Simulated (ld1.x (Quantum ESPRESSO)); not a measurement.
**Building the RRKJ potential for radon (Rn) (PBE, scalar-relativistic).**

Input for ld1.x (Quantum ESPRESSO) 7.5:

```
&input
   title='Rn', zed=86., rel=1, dft='PBE', iswitch=3,
   config='[Xe] 4f14 5d10 6s2 6p5.5',
   nld=3, rlderiv=2.05, eminld=-6.0, emaxld=5.0, deld=0.02
 /
 &inputp
   pseudotype=2, tm=.false., lloc=-1, rcloc=1.90,
   nlcc=.true., new_core_ps=.true.,
   file_pseudopw='Rn.UPF', file_wfcaegen='ae.wfc', file_wfcncgen='nc.wfc', file_beta='beta', file_chi='chi'
 /
3
6S  1  0   2.00   0.00  1.75  1.75  0.0
6P  2  1   5.50   0.00  1.90  1.90  0.0
5D  3  2  10.00   0.00  1.25  1.25  0.0
 &test
   configts(1)='5d10 6s2 6p5.5'
 /
```

Command:

```bash
ld1.x < Rn.in > Rn.out
```

The program printed (shortened: banner, matrices, multipoles, cross overlaps and the repeated all-electron block are left out):

```
[... start of the log left out ...]
     s(4P/4P) =  1.000000  <r> =   0.3817  <r2> =    0.1654  r(max) =   0.3572
     s(3D/3D) =  1.000000  <r> =   0.1506  <r2> =    0.0265  r(max) =   0.1235
     s(5S/5S) =  1.000000  <r> =   0.7687  <r2> =    0.6608  r(max) =   0.7194
     s(5P/5P) =  1.000000  <r> =   0.8706  <r2> =    0.8520  r(max) =   0.8051
     s(4D/4D) =  1.000000  <r> =   0.3987  <r2> =    0.1832  r(max) =   0.3617
     s(4F/4F) =  1.000000  <r> =   0.4071  <r2> =    0.1963  r(max) =   0.3192
     s(5D/5D) =  1.000000  <r> =   1.0759  <r2> =    1.3253  r(max) =   0.9353
     s(6S/6S) =  1.000000  <r> =   1.8504  <r2> =    3.8479  r(max) =   1.6416
     s(6P/6P) =  1.000000  <r> =   2.4090  <r2> =    6.6093  r(max) =   2.0558

     ------------------------ End of All-electron run ------------------------

     --------------------- Generating NC pseudopotential ---------------------

      Generating local potential from pseudized AE potential:
      Matching radius rcloc =   1.9000

      Local pseudo, rcloc= 1.907 Estimated cut-off energy=     6.81 Ry

      Computing core charge for nlcc:

       r > 0.77 : true rho core
      Core charge pseudized with two Bessel functions
      Integrated core pseudo-charge :  22.73
     Message from routine compute phi:
     negative determinant

      ld=  -0.247904 f2ae  1.382117 faenor  0.479967
           0        1286        1285   99.052766564757192

 %%%%%%%%%%%%%%%%%%%%%%%%%%%%%%%%%%%%%%%%%%%%%%%%%%%%%%%%%%%%%%%%%%%%%%%%%%%%%%
     Error in routine compute_chi (1):
     n is too large
 %%%%%%%%%%%%%%%%%%%%%%%%%%%%%%%%%%%%%%%%%%%%%%%%%%%%%%%%%%%%%%%%%%%%%%%%%%%%%%

     stopping ...
```

The run stopped because the Bessel-function wave could not be built (negative determinant in compute_phi), and the routine for χ then failed on it.

The run took about 0.13 s on one core of a shared server CPU.
